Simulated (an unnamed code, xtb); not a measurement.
## Ligand exchange: HF + CH2ClI → HI + CH2ClF

Species: HF (hydrogen fluoride), singlet; CH2ClI (chloroiodomethane) `ClCI`, singlet; HI (hydrogen iodide), singlet; CH2ClF `FCCl`, singlet. The partners trade F for I: H–F and C–I bonds give way to H–I and C–F.

Shapes, held fixed at every level: PBE0-D4/def2-TZVP. Programs: unnamed code, xtb 6.7.1. The zero-point and thermal change to 298 K, harmonic and unscaled (PBE0-D4/def2-TZVP), is -4.8 kJ/mol.

Estimate ΔH(298 K) of this reaction.

The highest level, CCSD(T)/def2-TZVPP, gives ΔH(298 K) = +18.4 kJ/mol; the levels span -105.1 to +18.4. They disagree on the sign: 5 of 8 are positive. GFN1-xTB strays far from the other rows. The column of differences is taken from that level and isn't an error. No measured value is set beside it here. For atoms past krypton def2 sets carry core potentials with scalar relativity. Correlated rows may include outer-core shells of I, which these sets cover unevenly. Core time is wall time times threads, on shared x86 and Arm servers, and rough.

```tsv
level	kind	ΔH(298 K) (kJ/mol)	less CCSD(T)/def2-TZVPP	core time (sum over the molecules)
GFN1-xTB	semi-empirical	-105.1	-123.5	–
HF/def2-SVP	Hartree–Fock	-26.6	-45.0	–
SPW92/def2-TZVPP	LDA	+7.4	-11.0	4.5 s
PBE-D4/def2-TZVPP	GGA	+15.6	-2.8	8.4 s
BHLYP-D4/def2-TZVPP	global hybrid	+9.5	-8.9	10 s
MP2/def2-SVP	perturbation theory	+1.5	-16.9	–
CCSD(T)/def2-SVP	coupled cluster or CI	-10.0	-28.4	5.9 s
CCSD(T)/def2-TZVPP	coupled cluster or CI	+18.4	0.0	47 s
```

Timing: 44 timed runs behind this, on 1 to 4 threads of various AMD EPYC, Arm Neoverse and Intel Xeon processors (where recorded). Of these: PBE0-D4/def2-TZVP vibrational analysis in the unnamed code (4 runs, 2 to 5 atoms), 1.2 to 19 s each on 2 to 4 threads. Some hosts were shared with other jobs. The unnamed code was a development build.
